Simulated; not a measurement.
Program: an electronic-structure code. Geometries: PBE0-D4/def2-TZVP. ΔE: electronic, gas phase. CBS: MP2 limit from def2 TZ/QZ plus the TZ coupled-cluster correction, frozen cores. This one scheme is used for every species. DFT in def2-TZVPP. B3LYP here is the variant with VWN-RPA as its local correlation; programs differ in this. For Se outer-core shells are correlated without core-valence functions, which leaves a few kJ/mol of doubt a bond. Scalar relativity is left out up to krypton. Each species was taken in one conformer, which may not be the lowest.

`[SiH3]C[Se][SiH3]` + CH₃OH → `CO[SiH3]` + `C[Se][SiH3]`  (ligand exchange at the Si–C bond)

| level | ΔE (kJ/mol) | difference from CCSD(T)/CBS |
| --- | --- | --- |
| PBE-D4 | -79.8 | 9.3 |
| PBE0-D4 | -83.0 | 6.1 |
| B3LYP-D4 | -93.1 | -4.0 |
| ωB97M-V | -91.3 | -2.2 |
| PBE | -84.3 | 4.8 |
| PBE0 | -87.2 | 1.9 |
| B3LYP | -100.3 | -11.2 |
| HF/def2-TZVPP | -113.8 | -24.7 |
| MP2/def2-TZVPP | -91.9 | -2.8 |
| SCS-MP2/def2-TZVPP | -96.6 | -7.5 |
| CCSD(T)/def2-TZVPP | -90.9 | -1.8 |
| HF/def2-QZVPP | -115.0 | -25.9 |
| MP2/def2-QZVPP | -91.3 | -2.2 |
| HF/CBS(def2) | -115.2 | -26.1 |
| MP2/CBS(def2) | -90.1 | -1.0 |
| CCSD/CBS(def2) | -92.2 | -3.1 |
| CCSD(T)/CBS | -89.1 | 0 |

Largest T1 diagnostic among the species: 0.011.

In def2-TZVPP, CCSD(T) changes the Hartree–Fock value by +22.9 kJ/mol (the triples alone add +3.1 kJ/mol) and MP2 changes it by +21.9 kJ/mol. The D4 term adds +7.3 kJ/mol with B3LYP and +4.1 kJ/mol with PBE0; it sums over pairs of atoms, weighted by their polarisabilities, and B3LYP, whose exchange is more repulsive, gets the larger term.

CCSD(T)/CBS has its own doubt, a few kJ/mol and more with outer-core shells, so smaller differences from it don't rank the levels.

Wall-clock times of runs on species here (6 to 12 atoms): PBE-D4/def2-TZVPP single point (4 runs), 1.4 to 5.5 s each on 2 to 4 threads; B97M-V/def2-TZVPP single point (3 runs), 4.3 to 22 s each on 2 threads; MP2/def2-QZVPP single point (3 runs), 16 to 42 s each on 2 to 4 threads; CCSD(T)/def2-TZVPP single point (4 runs), 6.5 s to 3.4 min each on 2 to 4 threads. The processor was AMD EPYC 7B13 (where recorded). Some hosts were shared, and the program was a development build.
